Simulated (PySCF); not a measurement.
**Stationary points of H2ThS**

Computed with B3LYP in PySCF with Th Stuttgart RSC 1997 with ECP60, S def2-SVP, H def2-SVP; scalar-relativistic core potentials, no spin–orbit coupling; density-fitted integrals.

Relaxations began from a few typed shapes. The search is not exhaustive: other isomers or separated fragments can lie lower, and high-lying points may rest on an excited occupation.

Order these stationary points by electronic energy, lowest first, in kJ/mol from the lowest minimum.
A. singlet Cs: Th–H 2.067 Å (×2), Th–S 2.395 Å; H–Th–H 100.7°, H–Th–S 101.7° (×2)
B. singlet C2v: Th–H 2.121 Å (×2), Th–S 2.416 Å; H–Th–H 117.2°, H–Th–S 121.4° (×2)

A (0.0), B (37.8).

Which of them are minima?

By energy in kJ/mol, 0.0: minimum; 37.8: saddle point, 1 imaginary mode.

Formally Th is in oxidation state +4, with 0 electrons left for the f, d and s shells; the Mulliken f population is 0.48.

For the lowest minimum: stability towards spin polarisation was not tested. With an element this heavy the missing spin–orbit coupling can shift these numbers.

Of two timed runs behind this (inputs of 4 atoms), the shorter took 37 s of wall time and the longer 53 s, on 4 threads (processor not recorded).
